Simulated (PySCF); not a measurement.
3-nitrotoluene, C7H7NO2.
InChI=1S/C7H7NO2/c1-6-3-2-4-7(5-6)8(9)10/h2-5H,1H3

Computed geometry: PBE0-D3(BJ)/def2-SVP, gas phase.

Take the most abundant isotopes and a rigid rotor. 

(1) What are A, B and C (MHz)?

(2) What kind of rotor is it?

(3) What does the inertial defect say?

(4) Give the coordinates in the principal-axis frame, origin at the centre of mass.

Answers

(1) Ia = 188.57, Ib = 511.72, Ic = 696.74 u·Å²; 505379 MHz·u·Å²/I gives A = 2680, B = 987.6, C = 725.3 MHz.

(2) An asymmetric top: κ = (2 × 987.6 − 2680 − 725.3)/(2680 − 725.3) = -0.73.

(3) Not planar: Δ = Ic − Ia − Ib = -3.55 u·Å². For a rigid frame Δ = −2 Σ m c², so Σ m c² = 1.78 u·Å² lies off the ab plane: 1.59 from hydrogen and 0.19 from heavier atoms. The atom farthest from that plane is 0.96 Å away.

(4) The sense of each axis is arbitrary; atoms in the order of the calculation.
```tsv
atom	mass (u)	a (Å)	b (Å)	c (Å)
C1	12.000	-2.920	-1.474	0.033
C2	12.000	-1.819	-0.455	0.006
C3	12.000	-2.112	0.917	-0.012
C4	12.000	-1.103	1.877	-0.027
C5	12.000	0.235	1.490	-0.020
C6	12.000	0.518	0.130	-0.005
N7	14.003	1.923	-0.300	0.001
O8	15.995	2.146	-1.488	-0.065
O9	15.995	2.769	0.564	0.074
C10	12.000	-0.478	-0.841	0.007
H11	1.008	-3.615	-1.332	-0.809
H12	1.008	-2.523	-2.496	-0.022
H13	1.008	-3.511	-1.391	0.959
H14	1.008	-3.158	1.238	-0.016
H15	1.008	-1.359	2.938	-0.042
H16	1.008	1.054	2.208	-0.027
H17	1.008	-0.185	-1.892	0.014
```

Not checked by PBE0-D3(BJ)/def2-SVP frequencies. Zero-point vibration and centrifugal distortion are left out.

The values belong to the conformer `[CH3:1][c:2]1[cH:3][cH:4][cH:5][c:6]([N+:7](=[O:8])[O-:9])[cH:10]1`: C5–C6–N7–O8 -176°.

The TDDFT CAM-B3LYP/def2-SVPD run behind this (17 atoms in its input) took 53 s on one thread of Arm Neoverse V2, with a peak memory of 1.5 GiB. The host was shared with other jobs.
